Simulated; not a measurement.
Charge is removed step by step from the 6p3/2 level of Rf+, starting from [Hg] 5f14 6p(1/2: 2, 3/2: 4) 6d1 7s2. Calculated with a radial shooting solver on a logarithmic mesh with Libxc functionals: Dirac Kohn-Sham, PBE, spin-unpolarised, spherical densities, finite nucleus; open shells fill j = l - 1/2 first; Fermi nuclear charge, rms radius 5.95 fm (estimated from 0.836 A^(1/3) + 0.57 fm).

| removed (e) | E - E(0) (eV) | eigenvalue (eV) | E minus straight line (eV) |
|---|---|---|---|
| 0 | 0.000 | -37.053 | 0.000 |
| 0.125 | 4.721 | -38.495 | -0.652 |
| 0.25 | 9.625 | -39.957 | -1.122 |
| 0.375 | 14.712 | -41.439 | -1.408 |
| 0.5 | 19.985 | -42.939 | -1.507 |
| 0.625 | 25.447 | -44.456 | -1.418 |
| 0.75 | 31.100 | -45.989 | -1.139 |
| 0.875 | 36.945 | -47.537 | -0.667 |
| 1 | 42.985 | -49.100 | 0.000 |

Removing the whole electron costs 42.985 eV by Delta-SCF, against 37.053 eV from minus the eigenvalue at the starting occupation. Slater's transition state (half an electron removed) gives 42.939 eV. Integrating minus the eigenvalue over the occupation (Janak's theorem) gives 42.985 eV. The mean slope of the eigenvalue, de/dn, is 12.0 eV per electron.

Timing: 9 timed runs behind this needed 0.28 to 0.3 s of wall time each (median 0.29 s), on one thread of Arm Neoverse N1. The hosts were shared with other jobs, which can slow a run.
